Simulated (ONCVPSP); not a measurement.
Before and after: ONCV potential for Cf

ONCVPSP 4.0.1 input, shortened (lines: element, Z, core and valence counts, functional; n l f; lmax; l rc ep ncon nbas qcut; lloc lpopt rc5 dvloc0; l nproj debl; icmod fcfact rcfact), PBEsol, scalar-relativistic:

```
  Cf 98.00   15    2  -116133      upf
    1    0    2.00
    2    0    2.00
    2    1    6.00
    3    0    2.00
    3    1    6.00
    3    2   10.00
    4    0    2.00
    4    1    6.00
    4    2   10.00
    4    3   14.00
    5    0    2.00
    5    1    6.00
    5    2   10.00
    6    0    2.00
    6    1    6.00
    5    3   10.00
    7    0    2.00
    3
    0    3.55    0.00    3    7    1.40
    1    3.70    0.17    3    6    2.40
    2    3.80    0.11    3    7    2.40
    3    1.40    0.00    4    8   12.50
    4    5    1.00    2.00
    0    2    2.10
    1    2    0.70
    2    1    3.90
    3    2    2.30
    3    2.75    1.30
```

In the p channel the program set the typed energies aside and used 0.050, 0.750 Ha. In the d channel the program set the typed energies aside and used -0.029 Ha.

Change: core correction Teter function, fcfact 3.2, rcfact 1.3.

Cutoffs: the cutoffs (Ha) at which the residual kinetic energy of the hardest occupied pseudo-wave falls to 1 and 0.1 mHa per electron; they do not see the model core or the augmentation charge, which bear on the density cutoff. Errors are all-electron minus pseudo energies relative to the spin-unpolarised reference configuration.

Question: Predict the effect on cutoff, ghosts and configuration errors.

Answer: The potential gets neither clearly harder nor softer (60 Ha and 67 Ha → 60 Ha and 67 Ha); both files keep a bound ghost (d, p, s); of the 4 tests that both files solve, the error grows in 1 and shrinks in 0 by more than 15 % and 0.3 meV (median size 50.5 → 61.6 meV). A model core, the more so a compact one, raises the density cutoff, which this test does not measure.

| quantity | base | changed |
| --- | --- | --- |
| cutoff, loose | 60 Ha | 60 Ha |
| cutoff, tight | 67 Ha | 67 Ha |
| bound ghosts | s, p, d | s, p, d |
| GHOST(+) flags under 300 eV | d at 215.9 eV | d at 215.9 eV |
| error for 5f10 7s1, meV [ΔE 6.62 eV] | -20 | -22 |
| error for 5f10 7s0, meV [ΔE 18.86 eV] | -77 | -100 |
| error for 5f9 7s0, meV [ΔE 44.38 eV] | -1037 | -1080 |
| error for 5f10 6d1 7s1, meV [ΔE 3.22 eV] | +24 | +23 |
| s: phases at 3.60 bohr within 0.05 rad from the reference energy up to (Ha; the scan ends near 5) | n/a | n/a |
| p: phases at 3.75 bohr within 0.05 rad from the reference energy up to (Ha; the scan ends near 5) | 1.4 | 1.4 |
| d: phases at 3.86 bohr within 0.05 rad from the reference energy up to (Ha; the scan ends near 5) | n/a | n/a |
| f: phases at 1.42 bohr within 0.05 rad from the reference energy up to (Ha; the scan ends near 5) | to the end of the scan | to the end of the scan |
| rms error of d²Exc/dni dnj with the model core, mHa | 9.20 | 9.12 |

 A true bound ghost makes a file unfit for plane-wave use even where its test errors are small: the radial tests pick states by their node count and pass the ghost by.

Timing: of two timed runs behind this, the shorter needed 6.1 s of wall time and the longer 6.6 s, on one thread (processor not recorded).
